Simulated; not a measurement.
(HMg-mu-Me)2 (C₂H₈Mg₂). Charge 0, multiplicity 1. Geometry r2SCAN-D4/def2-SVP, basis def2-TZVP.

Cartesian coordinates in Å:
```
C -0.707 -1.001 1.302
C 0.705 0.982 -1.318
Mg -1.261 0.431 -0.344
Mg 1.262 -0.415 0.357
H -2.844 0.960 -0.700
H 2.854 -0.864 0.779
H -1.149 -0.413 2.132
H -0.045 -1.719 1.829
H -1.532 -1.657 0.954
H 1.308 1.842 -0.964
H 0.015 1.445 -2.053
H 1.394 0.408 -1.973
```

```json
{"run": "A", "HOMO (eV)": "-6.30", "LUMO (eV)": "-1.07"}
{"run": "B", "HOMO (eV)": "-7.40", "LUMO (eV)": "-0.58"}
{"run": "C", "HOMO (eV)": "-7.23", "LUMO (eV)": "-0.76"}
{"run": "D", "HOMO (eV)": "-10.18", "LUMO (eV)": "1.44"}
{"run": "E", "HOMO (eV)": "-6.05", "LUMO (eV)": "-1.42"}
{"run": "F", "HOMO (eV)": "-8.38", "LUMO (eV)": "-0.16"}
```

Another isomer (singlet) lies 0.30 eV lower at PBE0-D4/def2-TZVP; other spin states weren't run for this one.

Q: The runs used BHLYP, HF, PBE, PBE0, r2SCAN, r2SCAN0. Estimate which is which.

A: A r2SCAN (0 % exact exchange); B r2SCAN0 (25 % exact exchange); C PBE0 (25 % exact exchange); D HF (100 % exact exchange); E PBE (0 % exact exchange); F BHLYP (50 % exact exchange). Exact exchange lowers occupied and raises empty levels; among semilocal functionals meta-GGAs tend to open the gap a little, and such runs are hard to tell apart. The gap grows from 4.63 eV (PBE) to 11.62 eV (HF).

Run times: 6 timed runs behind this (inputs of 12 atoms) took 1.6 to 5 s of wall time each (median 3.4 s), on 2 threads of Intel Xeon Platinum 8259CL. Of these: PBE0-D4/def2-TZVP single point, 3.3 s; r2SCAN-D4/def2-TZVP single point, 4.3 s. The times give a sense of scale, and aren't a controlled comparison. The hosts were shared, so the times are rough. The program was a development build.
